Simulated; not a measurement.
The numbers below are computed, except where a source is named.
Fr II, 86 electrons, occupied as [Rn]. Level of theory: Dirac Kohn-Sham, PBEsol, spin-unpolarised, spherical densities, point nucleus; speed of light set to 205.554 atomic units (1.5 times the physical value, a model run) (a radial shooting solver on a logarithmic mesh with Libxc functionals).

Unscreened Slater integrals over Kohn-Sham orbitals (cm^-1). Large and small components are both included.

| integral | value |
|---|---|
| F0(6p3/2,6p3/2) | 86068 |
| F2(6p3/2,6p3/2) | 46863 |
| F0(6p3/2,6p1/2) | 88116 |
| G2(6p3/2,6p1/2) | 47659 |
| F0(6p3/2,6s1/2) | 93640 |
| G1(6p3/2,6s1/2) | 60627 |
| F0(6p3/2,5d5/2) | 106370 |
| F2(6p3/2,5d5/2) | 32635 |
| G1(6p3/2,5d5/2) | 9543.9 |
| G3(6p3/2,5d5/2) | 9000.0 |
| F0(6p1/2,6p1/2) | 90368 |
| F0(6p1/2,6s1/2) | 96496 |
| G1(6p1/2,6s1/2) | 65214 |
| F0(6p1/2,5d5/2) | 111000 |
| G3(6p1/2,5d5/2) | 10649 |
| F0(6s1/2,6s1/2) | 104460 |
| F0(6s1/2,5d5/2) | 125190 |
| G2(6s1/2,5d5/2) | 18169 |
| F0(5d5/2,5d5/2) | 191290 |
| F2(5d5/2,5d5/2) | 101260 |
| F4(5d5/2,5d5/2) | 68558 |

Timing: the run behind this took 0.16 s of wall time on one thread (processor not recorded).
